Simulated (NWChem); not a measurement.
Species: Al$_{2}$H$_{2}$F$_{4}$; SMILES of its parts [F][AlH][F].[F][AlH][F]

```xyz
8

Al     0.0000     1.2783     0.0000
Al     0.0000    -1.2783     0.0000
H      0.0000     0.0000     1.1739
F      1.4439     2.0686     0.0000
F     -1.4439     2.0686     0.0000
H      0.0000     0.0000    -1.1739
F      1.4439    -2.0686     0.0000
F     -1.4439    -2.0686     0.0000
```
Atoms are numbered in this order, from 1.

Geometry: optimised at B3LYP/6-31G* (spherical d). B3LYP is NWChem's, with the RPA form of VWN correlation.

Task: Give the principal values of the shielding tensors (ppm) of Al1, F4 from B3LYP/6-31G* (spherical d), GIAO (NWChem), with their diamagnetic and paramagnetic parts as GIAO splits them.

Result: 
| atom | σ11 | σ22 | σ33 | isotropic | diamagnetic | paramagnetic |
|---|---|---|---|---|---|---|
| Al1 | 491.5 | 516.7 | 656.6 | 554.9 | 793.1 | -238.1 |
| F4 | 306.8 | 361.4 | 467.5 | 378.6 | 468.0 | -89.4 |
